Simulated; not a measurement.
Saddle point of C₂H₉AlS, singlet (C₂H₇AlS ([CH3][Al]([CH3])[SH]) + H₂ → C₂H₇Al ([CH3][AlH][CH3]) + H₂S (still joined by a long Al–S bond); bonds formed: Al1–H6, S2–H5; bonds broken: H5–H6; bonds weakened to dative contacts: Al1–S2), PBE0-D4/def2-TZVP structure:

Al1  (-0.106, -0.151, -0.173)
S2  (1.772, 1.196, -1.024)
C3  (-1.319, 1.002, 0.833)
C4  (0.658, -1.861, 0.372)
H5  (0.606, 0.523, -1.796)
H6  (-0.425, -0.124, -1.843)
H7  (1.083, 2.348, -0.964)
H8  (-0.865, 1.318, 1.777)
H9  (-1.591, 1.903, 0.277)
H10  (-2.249, 0.480, 1.079)
H11  (1.185, -1.768, 1.327)
H12  (-0.119, -2.621, 0.500)
H13  (1.371, -2.245, -0.364)
(Å)

Energies are electronic, without zero-point energy. Barriers and step energies count from the start structure reached by relaxing down the imaginary mode; all methods use the PBE0-D4 structures, on which another method's saddle can fall below an end. Computed with an electronic-structure code (basis: def2-TZVPP, with def2-QZVPP for the basis limit); correlated methods freeze the cores. B3LYP uses VWN-RPA correlation. Extrapolation: Hartree–Fock as exp(−7.88 √X), correlation as X^−2.97.

```tsv
method	barrier (eV)	step energy (eV)
SPW92	0.632	0.567
PBE-D4	0.884	0.666
BLYP-D4	1.025	0.676
r2SCAN-D4	0.966	0.693
B97M-V	?	0.575
PBE0-D4	0.994	0.647
B3LYP-D4	1.099	0.658
r2SCAN0-D4	1.056	0.676
BHLYP-D4	?	0.632
CAM-B3LYP-D4	1.137	0.619
wB97X-V	1.176	0.627
wB97M-V	1.186	0.661
B2PLYP	1.171	0.680
PBE-QIDH	?	0.662
RPA on PBE	1.167	0.582
HF	1.582	0.624
MP2	1.222	0.718
CCSD	1.259	0.626
CCSD(T)	1.203	0.645
```

Problem. Fill in the withheld barriers. (Judge from chemistry; the value comes from the calculation.)

Solution. The calculation gives: BHLYP-D4 1.238; PBE-QIDH 1.127; B97M-V 0.970 eV. Each is the energy of the saddle less that of the start structure, by the same method.

For comparison, the barrier by CCSD(T) at an estimated basis limit (MP2 extrapolated from triple and quadruple zeta, plus CCSD(T) − MP2 in triple zeta) is 1.219 eV.

T1 diagnostic: at most 0.011.

Labels in which every atom is bracketed show which atoms are joined, not bond orders.

For scale, one of the runs: CCSD(T)/def2-TZVPP, 272 basis functions, launched by `dft run in.yaml --threads 4 --pin off --events-out ev --progress --plain --max-ram 9574MiB`. Time: 2.2 min of wall clock on 4 CPU threads of an Arm Neoverse V2; the host was shared. Peak host memory: 6.8 GiB.
